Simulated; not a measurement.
PBE exchange is replaced step by step with exact exchange (0 % is PBE, 25 % PBE0; no dispersion term), basis def2-SVP. System: cis-Ni(H2O)2(acac)2 (C10H18NiO6). Total charge 0; triplet. Geometry: PBE-D4/def2-SVP.

Geometry of the triplet:

Cartesian coordinates in Å:
```
Ni -0.568 0.231 0.898
O -2.556 -0.569 1.630
H -1.979 -1.341 1.861
H -2.833 -0.774 0.714
O -0.762 1.409 2.733
H -1.666 1.070 2.901
H -0.938 2.183 2.148
O -1.049 -0.690 -0.812
C -1.141 -0.056 -1.921
C -1.163 -0.928 -3.160
C -1.227 1.351 -2.071
C -1.288 2.292 -1.016
C -1.441 3.763 -1.339
O -1.235 2.001 0.229
H -1.322 -0.356 -4.094
H -0.201 -1.479 -3.230
H -1.957 -1.696 -3.058
H -1.289 1.743 -3.096
H -1.558 3.960 -2.421
H -0.549 4.310 -0.967
H -2.316 4.174 -0.795
O -0.142 -1.509 1.772
C 0.991 -2.098 1.638
C 1.066 -3.499 2.206
C 2.130 -1.533 1.027
C 2.228 -0.226 0.473
C 3.566 0.230 -0.077
O 1.292 0.636 0.398
H 2.057 -3.967 2.069
H 0.824 -3.471 3.289
H 0.293 -4.133 1.724
H 3.036 -2.154 0.996
H 4.318 -0.580 -0.116
H 3.960 1.053 0.557
H 3.419 0.654 -1.091
```

HOMO and LUMO are taken over both spins.

```csv
exact exchange (%),HOMO (eV),LUMO (eV),gap (eV),⟨S²⟩
0,-4.12,-2.43,1.69,2.005
5,-4.62,-2.04,2.58,2.004
10,-5.09,-1.66,3.43,2.003
15,-5.46,-1.38,4.09,2.003
25,-6.04,-0.97,5.07,2.003
35,-6.55,-0.60,5.95,2.003
50,-7.27,-0.05,7.22,2.003
```

Cost: 7 timed runs behind this (inputs of 35 atoms) took 9 to 16 s of wall time each (median 10 s), on one NVIDIA H100 GPU, with 2 threads of AMD EPYC 7R13. Of these: PBE-D4/def2-SVP single point, 9 s. Launch command: `dft run in.yaml --threads 2 --pin off --events-out ev --progress --plain --max-ram 22528MiB --backend cuda --devices 0, --max-vram 18GiB`. The hosts and some GPUs were shared, and the program was a development build.
